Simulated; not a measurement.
Consider the formal exchange of groups at the Se–Si bond: `N=C(O)[SiH2][SeH]` + `O[SiH](O)O` → `O[Si](O)(O)[SeH]` + `N=C(O)[SiH3]`.

Gas-phase electronic energies from the program, PBE0-D4/def2-TZVP geometries. CCSD(T)/CBS is the MP2 limit (def2-TZVPP, def2-QZVPP) plus CCSD(T) − MP2 in def2-TZVPP, frozen cores. DFT in def2-TZVPP. For Se outer-core shells are correlated without core-valence functions, which leaves a few kJ/mol of doubt a bond. Scalar relativity is left out up to krypton. Each species was taken in one conformer, which may not be the lowest.

`N=C(O)[SiH2][SeH]`:

Cartesian coordinates in Å:
```
N -1.420 -0.351 -0.912
C -0.709 -0.349 0.133
O -0.710 -1.258 1.134
Si 0.569 1.038 0.345
Se 2.627 0.304 -0.282
H -2.056 -1.151 -0.973
H -1.338 -1.966 0.933
H 0.119 2.185 -0.472
H 0.709 1.396 1.777
H 2.209 0.152 -1.683
```

`O[SiH](O)O`:

```xyz
8

O     0.646   -0.771    1.297
Si   -0.262    0.045    0.217
O    -0.282   -0.612   -1.287
O     0.363    1.540    0.017
H     1.599   -0.718    1.204
H    -1.618    0.046    0.801
H    -0.704   -1.465   -1.398
H     0.258    1.936   -0.850
```

`O[Si](O)(O)[SeH]`:

Cartesian coordinates in Å:
```
O 0.192 1.362 0.635
Si 0.181 -0.138 -0.019
O 1.399 -1.118 0.434
O 0.310 0.099 -1.628
Se -1.640 -1.287 0.694
H -0.046 1.426 1.562
H 2.185 -1.107 -0.115
H -0.047 0.919 -1.973
H -2.534 -0.156 0.409
```

`N=C(O)[SiH3]`:

```xyz
9

N    -1.550    0.731    0.150
C    -0.392    0.463   -0.282
O     0.085    1.125   -1.353
Si    0.839   -0.814    0.402
H    -1.793    0.166    0.958
H    -0.608    1.746   -1.628
H     0.189   -1.448    1.576
H     1.136   -1.833   -0.634
H     2.094   -0.136    0.812
```

```csv
level,ΔE (eV)
PBE-D4,-0.19
PBE0-D4,-0.19
```

What does CCSD(T)/CBS give? (Best estimate.)

The calculation gave: -0.16 eV. The listed levels differ from it by -0.03, -0.03 eV.

Largest T1 diagnostic among the species: 0.014.

CCSD(T)/CBS has its own doubt, a few kJ/mol and more with outer-core shells, so smaller differences from it don't rank the levels.

Wall-clock times of runs on species here (8 to 10 atoms): PBE-D4/def2-TZVPP single point (4 runs), 1.6 to 3.3 s each; PBE0-D4/def2-TZVPP single point (4 runs), 2 to 4.3 s each; MP2/def2-QZVPP single point (4 runs), 13 to 34 s each; PBE0-D4/def2-TZVP relaxation (4 runs), 15 to 83 s each; PBE0-D4/def2-TZVP vibrational analysis (3 runs), 68 s to 2.5 min each; CCSD(T)/def2-TZVPP single point (4 runs), 27 s to 4.8 min each. They ran on 2 to 4 threads of Arm Neoverse V1 or Intel Xeon 6975P-C (where recorded). Some hosts were shared with other jobs. The program was a development build.
